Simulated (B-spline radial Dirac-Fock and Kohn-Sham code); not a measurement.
The S-like isoelectronic sequence (16 electrons), Z = 87 to 101

Model: Dirac-Fock energy differences between relaxed states, corrected for Breit and QED terms. Program: an atomic code on a B-spline grid. Binding energies in eV, tabulated ground configurations ([Ne] 3s2 3p4 throughout). Correlation and solid-state effects are left out.

```tsv
ion	1s	2p1/2	3s	outermost level	NIST ionisation energy
Fr⁷¹⁺	107437.5	24008.7	9832.6	9062.8 (3p)	8800 ± 60
Ra⁷²⁺	110362.1	24727.2	10124.8	9319.5 (3p)	9040 ± 70
Ac⁷³⁺	113345.7	25461.6	10422.9	9580.5 (3p)	9290 ± 90
Th⁷⁴⁺	116380.9	26212.0	10726.8	9845.8 (3p)	9540 ± 90
Pa⁷⁵⁺	119482.8	26979.1	11037.1	10115.4 (3p)	9790 ± 100
U⁷⁶⁺	?	?	?	?	?
Np⁷⁷⁺	125860.3	28564.9	11676.4	10668.1 (3p)	10300 ± 120
Pu⁷⁸⁺	129135.4	29384.5	12005.4	10951.3 (3p)	10570 ± 120
Am⁷⁹⁺	132482.5	30222.8	12341.5	11239.0 (3p)	10830 ± 140
Cm⁸⁰⁺	135902.8	31080.3	12684.7	11531.5 (3p)	11100 ± 150
Bk⁸¹⁺	139385.5	31957.4	13034.7	11828.6 (3p)	11380 ± 160
Cf⁸²⁺	142935.9	32854.9	13391.9	12130.6 (3p)	11650 ± 170
Es⁸³⁺	146559.5	33773.4	13756.5	12437.5 (3p)	11930 ± 190
Fm⁸⁴⁺	150254.1	34713.6	14128.5	12749.3 (3p)	12220 ± 200
Md⁸⁵⁺	154026.8	35676.4	14508.5	13066.2 (3p)	12500 ± 220
```

**Question.** Fill in the row of U⁷⁶⁺.

**Answer.** 1s 122634.3, 2p1/2 27763.2, 3s 11353.3, outermost 10389.5 (3p), NIST 10040 ± 110 eV.

NIST's values are for the lowest levels; a dash marks a value that is missing or belongs to another shell. Their kind here: theoretical. Where a p, d or f shell is open in either ion the computed value averages over both j values and all terms, while the table refers to the lowest levels; that difference holds spin-orbit splitting (largest in heavy or highly charged ions), term energies where several electrons share open shells, and correlation, and it can reach 10 % or more.
